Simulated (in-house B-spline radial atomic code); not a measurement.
Orbital energies and mean radii along the 69-electron series, configuration [Xe] 4f14 5d1. The effective charge is n√(-2ε), a non-relativistic measure. Computed with an all-electron radial atomic-structure program (B-spline basis): Dirac-Hartree-Fock, average of the configuration, finite nuclei.

```csv
ion,Z,energy of 5d3/2 (Eh),mean radius of 5d3/2 (bohr),energy of 5d5/2 (Eh),mean radius of 5d5/2 (bohr),energy of 4d5/2 (Eh),mean radius of 4d5/2 (bohr),energy of 5p3/2 (Eh),mean radius of 5p3/2 (bohr),effective charge of 5d3/2
Ra19+,88,-16.003,0.8447,-15.716,0.86235,-37.596,0.38505,-19.286,0.78495,28.287
Ac20+,89,-17.321,0.82059,-17.006,0.83795,-39.938,0.37801,-20.726,0.76586,29.429
Th21+,90,-18.684,0.79795,-18.339,0.81505,-42.347,0.37122,-22.211,0.74775,30.565
Pa22+,91,-20.091,0.77665,-19.714,0.79352,-44.82,0.36466,-23.74,0.73052,31.694
U23+,92,?,?,?,?,?,?,?,?,?
Np24+,93,-23.036,0.73755,-22.591,0.75404,-49.963,0.35218,-26.931,0.69845,33.938
Pu25+,94,-24.575,0.71955,-24.093,0.73588,-52.632,0.34625,-28.592,0.68349,35.054
Am26+,95,-26.158,0.70246,-25.637,0.71865,-55.365,0.34051,-30.298,0.66919,36.165
Cm27+,96,-27.785,0.68622,-27.223,0.70228,-58.163,0.33496,-32.048,0.65549,37.273
Bk28+,97,?,?,?,?,?,?,?,?,?
Cf29+,98,-31.17,0.656,-30.52,0.67185,-63.951,0.32436,-35.68,0.62977,39.478
Es30+,99,-32.929,0.64192,-32.231,0.65767,-66.942,0.3193,-37.563,0.61766,40.576
Fm31+,100,-34.731,0.62845,-33.983,0.64412,-69.996,0.31439,-39.489,0.60602,41.672
Md32+,101,-36.578,0.61555,-35.777,0.63116,-73.114,0.30963,-41.46,0.59482,42.766
No33+,102,-38.469,0.60319,-37.613,0.61874,-76.297,0.30501,-43.475,0.58403,43.857
Lr34+,103,-40.403,0.59133,-39.49,0.60682,-79.542,0.30052,-45.535,0.57362,44.946
Rf35+,104,-42.382,0.57993,-41.408,0.59539,-82.852,0.29616,-47.638,0.56359,46.034
Db36+,105,?,?,?,?,?,?,?,?,?
Sg37+,106,-46.471,0.55844,-45.369,0.57382,-89.661,0.2878,-51.979,0.54453,48.203
```

Task: Fill in the row of U23+.

Result: energy of 5d3/2 (Eh): -21.542; mean radius of 5d3/2 (bohr): 0.75655; energy of 5d5/2 (Eh): -21.132; mean radius of 5d5/2 (bohr): 0.77322; energy of 4d5/2 (Eh): -47.359; mean radius of 4d5/2 (bohr): 0.35831; energy of 5p3/2 (Eh): -25.313; mean radius of 5p3/2 (bohr): 0.7141; effective charge of 5d3/2: 32.819.

Task: Fill in the row of Bk28+.

Result: energy of 5d3/2 (Eh): -29.456; mean radius of 5d3/2 (bohr): 0.67075; energy of 5d5/2 (Eh): -28.85; mean radius of 5d5/2 (bohr): 0.6867; energy of 4d5/2 (Eh): -61.025; mean radius of 4d5/2 (bohr): 0.32957; energy of 5p3/2 (Eh): -33.842; mean radius of 5p3/2 (bohr): 0.64237; effective charge of 5d3/2: 38.377.

Task: Fill in the row of Db36+.

Result: energy of 5d3/2 (Eh): -44.404; mean radius of 5d3/2 (bohr): 0.56898; energy of 5d5/2 (Eh): -43.368; mean radius of 5d5/2 (bohr): 0.5844; energy of 4d5/2 (Eh): -86.225; mean radius of 4d5/2 (bohr): 0.29192; energy of 5p3/2 (Eh): -49.787; mean radius of 5p3/2 (bohr): 0.5539; effective charge of 5d3/2: 47.119.

Task: How does the screening of 5d3/2 change?

Result: Z less the effective charge goes from 59.71 at Z = 88 to 57.80 at Z = 106; as the effective charge is taken from the energy by the non-relativistic formula, relativistic binding enters this too.

Time and hardware: 19 timed runs behind this took 0.8 to 1.9 s of wall time each (median 1.2 s), on one thread (processor not recorded).
